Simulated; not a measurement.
Reactions of `C[B](F)[SnH3]`.

Calculated with an electronic-structure code (gas phase, PBE0-D4/def2-TZVP geometries, no zero-point term in ΔE). CCSD(T)/CBS is the MP2 limit (def2-TZVPP, def2-QZVPP) plus CCSD(T) − MP2 in def2-TZVPP, frozen cores. This one scheme is used for every species. Double bonds are as drawn, so ΔE can hold a change between cis and trans. DFT in def2-TZVPP. B3LYP here is the variant with VWN-RPA as its local correlation; programs differ in this. def2 core potentials past Kr. For Sn outer-core shells are correlated without core-valence functions, which leaves a few kJ/mol of doubt a bond. Each species was taken in one conformer, which may not be the lowest.

```
                                                               reaction  CCSD(T)/CBS(def2) (kcal/mol)
`C[B](F)[SnH3]` + `CO[SiH2][AlH2]` → `C[B](F)[AlH2]` + `CO[SiH2][SnH3]`                           0.8
   `C[B](F)[SnH3]` + `O/C=N/[SiH3]` → `CB(O)F` + `[SiH3]/N=[CH]\[SnH3]`                             ?
      `C[B](F)[SnH3]` + `O[Si](F)(F)F` → `F[Si](F)(F)[SnH3]` + `CB(O)F`                             ?
          `C[B](F)[SnH3]` + `C[SiH](N)O` → `CB(N)F` + `C[SiH](O)[SnH3]`                         -21.5
                `C[B](F)[SnH3]` + `CCOCN` → `CCOB(C)F` + `N[CH2][SnH3]`                         -42.2
             `C[B](F)[SnH3]` + `[AlH2][SH]` → `[AlH2][S][SnH3]` + `CBF`                         -20.1
```

(1) Fill in the missing values. (Best estimate.)

Largest T1 diagnostic: 0.015, for `[SiH3]/N=[CH]\[SnH3]`.

Answers

(1) The program gave: `C[B](F)[SnH3]` + `O/C=N/[SiH3]` → `CB(O)F` + `[SiH3]/N=[CH]\[SnH3]`: -29.5 kcal/mol; `C[B](F)[SnH3]` + `O[Si](F)(F)F` → `F[Si](F)(F)[SnH3]` + `CB(O)F`: -13.9 kcal/mol.

Wall times of runs on species here (5 to 14 atoms): PBE0-D4/def2-TZVPP single point (18 runs), 1.4 to 4.8 s each on 2 to 4 threads, plus one NVIDIA H100 GPU for one of the runs; PBE0-D4/def2-TZVP vibrational analysis (12 runs), 32 s to 3.5 min each on 2 to 4 threads. They ran on various AMD EPYC and Arm Neoverse processors (where recorded). Some hosts and some GPUs were shared, and the program was a development build.
